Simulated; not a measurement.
Reactions of `[GaH2][GeH2][TeH]`.

Calculated with an electronic-structure code (gas phase, PBE0-D4/def2-TZVP geometries, no zero-point term in ΔE). CBS: MP2 limit from def2 TZ/QZ plus the TZ coupled-cluster correction, frozen cores. This one scheme is used for every species. Functionals use def2-TZVPP. Elements past krypton have def2 core potentials. For Ga, Ge, Te outer-core shells are correlated without core-valence functions, which leaves a few kJ/mol of doubt a bond. Scalar relativity is left out up to krypton. One conformer a species, not always the lowest.

```
                                                                                 reaction  PBE-D4 (kJ/mol)  ωB97M-V (kJ/mol)  CCSD(T)/CBS(def2) (kJ/mol)
                                `[GaH2][GeH2][TeH]` + `BO` → `B[O][GaH2]` + `[GeH3][TeH]`               -8               -19                         -16
                                         `[GaH2][GeH2][TeH]` + H₂ → H₂Te + `[GaH2][GeH3]`               55                47                          55
                                `[GaH2][GeH2][TeH]` + CH₄ → `[CH3][GeH2][TeH]` + `[GaH3]`               67                57                          61
                             `[GaH2][GeH2][TeH]` + CH₃NH₂ → `C[NH][GaH2]` + `[GeH3][TeH]`               -8               -13                         -15
                                 `[GaH2][GeH2][TeH]` + SiH₄ → `[SiH3][GeH2][GaH2]` + H₂Te               39                46                          48
                                  `[GaH2][GeH2][TeH]` + CH₃OH → `C[O][GeH2][GaH2]` + H₂Te               57                51                          57
`[GaH2][GeH2][TeH]` + `C#CC([SiH3])[SiH3]` → `C#[C][GeH2][GaH2]` + `[SiH3]C([SiH3])[TeH]`               73                65                          55
                              `[GaH2][GeH2][TeH]` + `C=NC` → `C=NC[TeH]` + `[GaH2][GeH3]`               95               104                         102
       `[GaH2][GeH2][TeH]` + `[CH3][AlH][CH3]` → `[CH3][Al]([CH3])[GaH2]` + `[GeH3][TeH]`               17                24                          22
                    `[GaH2][GeH2][TeH]` + disilane → `[SiH3][SiH2][TeH]` + `[GaH2][GeH3]`                8                 9                           9
```

Largest T1 diagnostic: 0.016, for `B[O][GaH2]`.

Wall-clock times of runs on species here (2 to 13 atoms): PBE-D4/def2-TZVPP single point (25 runs), 0.1 to 3.8 s each on 2 to 4 threads; B97M-V/def2-TZVPP single point (22 runs), 0.15 to 16 s each on 2 to 4 threads; PBE0-D4/def2-TZVP relaxation (25 runs), 0.15 s to 2.3 min each on 2 to 4 threads, plus one NVIDIA H100 GPU for one of the runs; PBE0-D4/def2-TZVP vibrational analysis (22 runs), 0.15 s to 3.1 min each on 2 to 4 threads, plus one NVIDIA H100 GPU for one of the runs. They ran on various AMD EPYC and Arm Neoverse processors (where recorded). Some hosts and some GPUs were shared, and the program was a development build.
